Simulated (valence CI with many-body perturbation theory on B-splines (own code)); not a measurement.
# Forbidden lines of Rn XXXVI

Level of theory: configuration interaction combined with many-body perturbation theory (CI+MBPT): five valence electrons over a frozen Dirac-Fock core [Kr] 4d10, radial functions for each j: 7 s, 7 p, 7 d, 7 f, 4 g, 2 h, with the one-electron correlation potential Σ1, the two-electron term Σ2, the three-electron term Σ3, Breit, model QED; selected CI, second order for the rest, scaled by the run's own slope (own B-spline code, finite nucleus).

The last digits are not significant, and no measured levels were compared; by estimate large intervals hold to a few tenths of a per cent, small ones and those within an open d or f shell to about a per cent. Core correlation moves these levels by up to 7200 cm⁻¹, and in measured spectra 5 to 20 % of such shifts remained as error; rates that hang on mixing are uncertain with them. Among the levels kept, up to 670 cm⁻¹ of a level comes from second order outside the variational space, and about a tenth of that is noise between levels of different J, which matters for small intervals. Only levels of the ground parity were solved; by the run's estimate the other parity begins above the list, which can be wrong where configurations are misplaced.

Lines 1 to 50 of 120 in falling wavelength, among levels below 26.028 eV, chosen from the decays that carry over 1 % of a level's rate. Wavelengths and rates use the calculated energies. S is in atomic units (e²a₀⁴ for E2 and M2, e²a₀⁶ for E3), for M1 in squared Bohr magnetons. Weak lines are less certain than strong ones. Lines between different terms over intervals too small for the method are left out, as are lines whose strength nearly cancels. Where a level lies close to another of its J and parity, the split of strength between their lines is uncertain.

Levels are named by their leading jj configuration (3d3/2^4 stands for four electrons in 3d with j = 3/2), which in mixed levels can hold well under half, so a name can repeat and another be missing. Letters in brackets count levels of one name in rising energy.

| λ vac (nm) | Upper | Lower | Type | A (s⁻¹) | S (a.u.) |
| --- | --- | --- | --- | --- | --- |
| 2090 | (4f5/2^3 4f7/2^2) J=21/2 | (4f5/2^3 4f7/2^2) J=19/2 | M1 | 1.33e+00 | 9.92e+00 |
| 1506 | (4f5/2^4 4f7/2) J=13/2 | (4f5/2^4 4f7/2) J=11/2 [a] | M1 | 9.32e+00 | 1.65e+01 |
| 1375 | (4f5/2^4 4f7/2) J=1/2 | (4f5/2^4 4f7/2) J=3/2 [a] | M1 | 3.12e+01 | 6.01e+00 |
| 1264 | (4f5/2^3 4f7/2^2) J=17/2 [b] | (4f5/2^3 4f7/2^2) J=19/2 | M1 | 1.03e+00 | 1.39e+00 |
| 1103 | (4f5/2^4 4f7/2) J=13/2 | (4f5/2^4 4f7/2) J=15/2 | M1 | 1.09e+01 | 7.61e+00 |
| 968.5 | (4f5/2^3 4f7/2^2) J=17/2 [b] | (4f5/2^3 4f7/2^2) J=15/2 [b] | M1 | 1.35e+01 | 8.18e+00 |
| 709.5 | (4f5/2^4 4f7/2) J=11/2 [a] | (4f5/2^4 4f7/2) J=9/2 [a] | M1 | 1.38e+02 | 2.19e+01 |
| 667.4 | (4f5/2^4 4f7/2) J=3/2 [b] | (4f5/2^3 4f7/2^2) J=5/2 [b] | M1 | 4.26e+01 | 1.88e+00 |
| 649.0 | (4f5/2^3 4f7/2^2) J=9/2 [c] | (4f5/2^3 4f7/2^2) J=7/2 [a] | M1 | 4.36e+01 | 4.42e+00 |
| 605.2 | (4f5/2^4 4f7/2) J=11/2 [b] | (4f5/2^4 4f7/2) J=9/2 [b] | M1 | 8.83e+01 | 8.71e+00 |
| 597.9 | (4f5/2^3 4f7/2^2) J=17/2 [a] | (4f5/2^3 4f7/2^2) J=15/2 [a] | M1 | 5.41e+01 | 7.72e+00 |
| 597.3 | (4f5/2^4 4f7/2) J=7/2 [b] | (4f5/2^4 4f7/2) J=9/2 [a] | M1 | 2.63e+01 | 1.66e+00 |
| 545.8 | (4f5/2^4 4f7/2) J=9/2 [b] | (4f5/2^4 4f7/2) J=7/2 [b] | M1 | 1.97e+02 | 1.19e+01 |
| 531.7 | (4f5/2^3 4f7/2^2) J=19/2 | (4f5/2^3 4f7/2^2) J=17/2 [a] | M1 | 1.40e+02 | 1.56e+01 |
| 476.9 | (4f5/2^4 4f7/2) J=9/2 [b] | (4f5/2^4 4f7/2) J=11/2 [a] | M1 | 2.53e+01 | 1.02e+00 |
| 451.1 | (4f5/2^3 4f7/2^2) J=5/2 [d] | (4f5/2^3 4f7/2^2) J=7/2 [b] | M1 | 6.27e+01 | 1.28e+00 |
| 378.3 | (4f5/2^4 4f7/2) J=3/2 [b] | (4f5/2^3 4f7/2^2) J=5/2 [a] | M1 | 1.25e+02 | 1.00e+00 |
| 374.3 | (4f5/2^3 4f7/2^2) J=17/2 [b] | (4f5/2^3 4f7/2^2) J=17/2 [a] | M1 | 8.67e+00 | 3.03e-01 |
| 363.9 | (4f5/2^4 4f7/2) J=9/2 [a] | (4f5/2^4 4f7/2) J=7/2 [a] | M1 | 1.28e+03 | 2.28e+01 |
| 357.0 | (4f5/2^3 4f7/2^2) J=15/2 [b] | (4f5/2^3 4f7/2^2) J=13/2 [a] | M1 | 3.96e+02 | 1.07e+01 |
| 342.5 | (4f5/2^3 4f7/2^2) J=5/2 [a] | (4f5/2^4 4f7/2) J=7/2 [b] | M1 | 4.17e+02 | 3.72e+00 |
| 338.3 | (4f5/2^3 4f7/2^2) J=7/2 [a] | (4f5/2^3 4f7/2^2) J=5/2 [a] | M1 | 4.49e+02 | 5.15e+00 |
| 324.1 | (4f5/2^4 4f7/2) J=11/2 [b] | (4f5/2^4 4f7/2) J=13/2 | M1 | 6.68e+01 | 1.01e+00 |
| 309.2 | (4f5/2^4 4f7/2) J=7/2 [b] | (4f5/2^4 4f7/2) J=5/2 | M1 | 1.32e+03 | 1.15e+01 |
| 302.0 | (4f5/2^3 4f7/2^2) J=15/2 [b] | (4f5/2^3 4f7/2^2) J=15/2 [a] | M1 | 6.83e+01 | 1.11e+00 |
| 290.6 | (4f5/2^3 4f7/2^2) J=11/2 [b] | (4f5/2^3 4f7/2^2) J=11/2 [a] | M1 | 4.61e+02 | 5.04e+00 |
| 288.6 | (4f5/2^3 4f7/2^2) J=9/2 [b] | (4f5/2^3 4f7/2^2) J=9/2 [a] | M1 | 2.03e+02 | 1.81e+00 |
| 286.0 | (4f5/2^3 4f7/2^2) J=9/2 [c] | (4f5/2^3 4f7/2^2) J=9/2 [a] | M1 | 4.83e+02 | 4.19e+00 |
| 285.2 | (4f5/2^4 4f7/2) J=9/2 [b] | (4f5/2^4 4f7/2) J=9/2 [a] | M1 | 2.69e+01 | 2.32e-01 |
| 273.4 | (4f5/2^3 4f7/2^2) J=7/2 [b] | (4f5/2^3 4f7/2^2) J=5/2 [a] | M1 | 1.10e+02 | 6.67e-01 |
| 270.3 | (4f5/2^3 4f7/2^2) J=15/2 [a] | (4f5/2^4 4f7/2) J=13/2 | M1 | 5.25e+02 | 6.14e+00 |
| 266.8 | (4f5/2^3 4f7/2^2) J=13/2 [b] | (4f5/2^3 4f7/2^2) J=13/2 [a] | M1 | 1.02e+02 | 1.00e+00 |
| 266.7 | (4f5/2^4 4f7/2) J=11/2 [b] | (4f5/2^4 4f7/2) J=11/2 [a] | M1 | 8.15e+01 | 6.88e-01 |
| 262.8 | (4f5/2^3 4f7/2^2) J=13/2 [b] | (4f5/2^3 4f7/2^2) J=11/2 [a] | M1 | 6.85e+02 | 6.46e+00 |
| 256.3 | (4f5/2^3 4f7/2^2) J=9/2 [b] | (4f5/2^4 4f7/2) J=11/2 [b] | M1 | 3.66e+02 | 2.28e+00 |
| 255.1 | (4f5/2^3 4f7/2^2) J=9/2 [a] | (4f5/2^4 4f7/2) J=7/2 [b] | M1 | 1.61e+02 | 9.93e-01 |
| 253.2 | (4f5/2^3 4f7/2^2) J=5/2 [c] | (4f5/2^3 4f7/2^2) J=3/2 [a] | M1 | 1.81e+02 | 6.54e-01 |
| 247.3 | (4f5/2^3 4f7/2^2) J=7/2 [a] | (4f5/2^4 4f7/2) J=9/2 [b] | M1 | 2.93e+02 | 1.31e+00 |
| 246.0 | (4f5/2^3 4f7/2^2) J=5/2 [b] | (4f5/2^4 4f7/2) J=7/2 [b] | M1 | 1.71e+02 | 5.65e-01 |
| 239.5 | (4f5/2^3 4f7/2^2) J=5/2 [c] | (4f5/2^3 4f7/2^2) J=5/2 [b] | M1 | 2.19e+02 | 6.68e-01 |
| 237.5 | (4f5/2^3 4f7/2^2) J=13/2 [a] | (4f5/2^4 4f7/2) J=13/2 | M1 | 2.44e+03 | 1.70e+01 |
| 230.2 | (4f5/2^3 4f7/2^2) J=17/2 [b] | (4f5/2^3 4f7/2^2) J=15/2 [a] | M1 | 8.67e+00 | 7.06e-02 |
| 226.1 | (4f5/2^4 4f7/2) J=7/2 [b] | (4f5/2^4 4f7/2) J=7/2 [a] | M1 | 6.80e+02 | 2.33e+00 |
| 222.0 | (4f5/2^3 4f7/2^2) J=5/2 [d] | (4f5/2^3 4f7/2^2) J=3/2 [a] | M1 | 1.67e+03 | 4.07e+00 |
| 221.8 | (4f5/2^3 4f7/2^2) J=11/2 [b] | (4f5/2^4 4f7/2) J=11/2 [b] | M1 | 1.90e+02 | 9.22e-01 |
| 221.0 | (4f5/2^4 4f7/2) J=7/2 [a] | (4f5/2^5) J=5/2 | M1 | 4.76e+03 | 1.52e+01 |
| 217.1 | (4f5/2^3 4f7/2^2) J=15/2 [a] | (4f5/2^4 4f7/2) J=15/2 | M1 | 3.65e+03 | 2.21e+01 |
| 211.4 | (4f5/2^3 4f7/2^2) J=13/2 [c] | (4f5/2^3 4f7/2^2) J=15/2 [a] | M1 | 1.65e+02 | 8.10e-01 |
| 208.0 | (4f5/2^3 4f7/2^2) J=3/2 [b] | (4f5/2^3 4f7/2^2) J=5/2 [b] | M1 | 2.72e+02 | 3.62e-01 |
| 207.6 | (4f5/2^3 4f7/2^2) J=11/2 [a] | (4f5/2^4 4f7/2) J=11/2 [a] | M1 | 2.13e+03 | 8.47e+00 |

Timing: the run behind this needed 11 min on one thread of Intel Xeon at 2.3 GHz. The host was shared with other jobs.
